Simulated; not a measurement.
`BS[SiH2]BC` + H₂S → `CB[SiH2]S` + `BS`  (ligand exchange at the Si–S bond)

Isolated molecules relaxed with PBE0-D4/def2-TZVP; ΔE leaves out vibrations. CCSD(T)/CBS adds triple-zeta CCSD(T) − MP2 to the extrapolated MP2 energy (def2 sets, frozen cores). This one scheme is used for every species. Functionals use def2-TZVPP. One conformer a species, not always the lowest.

```csv
level,ΔE (kJ/mol)
ωB97M-V,-7.7
PBE,-9.0
r2SCAN,-8.6
PBE0,-9.9
MP2/def2-TZVPP,-3.9
CCSD/def2-TZVPP,-7.3
HF/def2-QZVPP,-13.3
MP2/CBS(def2),-3.5
```

Question: What does CCSD(T)/CBS give? (An estimate is asked.)

Answer: Computed: -5.1 kJ/mol. The listed levels differ from it by -2.6, -3.9, -3.5, -4.8, 1.2, -2.2, -8.2, 1.6 kJ/mol.

Largest T1 diagnostic among the species: 0.015.

The D4 term adds +5.1 kJ/mol with B3LYP and +3.1 kJ/mol with PBE0; it sums over pairs of atoms, weighted by their polarisabilities, and B3LYP, whose exchange is more repulsive, gets the larger term. In def2-TZVPP, CCSD(T) changes the Hartree–Fock value by +8.2 kJ/mol (the triples alone add +1.8 kJ/mol) and MP2 changes it by +9.8 kJ/mol.

B3LYP here is the variant with VWN-RPA as its local correlation; programs differ in this.

CCSD(T)/CBS has its own doubt, a few kJ/mol and more with outer-core shells, so smaller differences from it don't rank the levels.

Wall times of runs on species here (3 to 13 atoms): B97M-V/def2-TZVPP single point (3 runs), 0.55 to 12 s each on 2 threads; CCSD(T)/def2-TZVPP single point (4 runs), 0.3 s to 6 min each on 2 to 4 threads. They ran on various AMD EPYC and Arm Neoverse processors (where recorded). Some hosts were shared, and the program was a development build.
